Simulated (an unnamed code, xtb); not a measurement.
One start relaxed at several levels (xtb for GFN2-xTB, else the unnamed code in def2-TZVP with def2 ECPs; correlated levels with the program's default frozen cores; the unnamed code runs restricted): BiH3, start shape: pyramidal, angles summing to 284°.

```xyz
4

Bi     0.2163     0.4585     0.4826
H     -0.1509     0.9461    -1.1695
H     -1.2611    -0.4794     0.6823
H      1.1957    -0.9252     0.0047
```
Charge 0, spin multiplicity 1.

Bonds are judged by distance (1.2 times the sum of covalent radii, 1.32 for bridging hydrogen, 1.5 where pieces are held stiffly; atoms across a flat four-ring of two O, N, S or halogen bridges, and doubly bridged s-block atoms, are not joined).

```csv
level,first stationary point,lowering from it (kcal/mol),final structure,point group,Bi–H bonds (Å),lowest mode (cm⁻¹),"rough cost (core-s, shared machine)"
GFN2-xTB,minimum,0.0,"same bonds, pyramidal, angles summing to 266°",C3v,1.771,817,-
HF,minimum,0.0,"same bonds, pyramidal, angles summing to 277°",C3v,1.774,838,20
r2SCAN,minimum,0.0,"same bonds, pyramidal, angles summing to 270°",C3v,1.790,759,20
MP2,minimum,0.0,"same bonds, pyramidal, angles summing to 270°",C3v,1.768,773,20
CCSD(T),minimum,0.0,"same bonds, pyramidal, angles summing to 271°",C3v,1.785,757,100
```

Spin–orbit coupling is left out, which matters for heavy atoms.
CCSD(T): Frozen orbitals beyond the core potentials: 4.
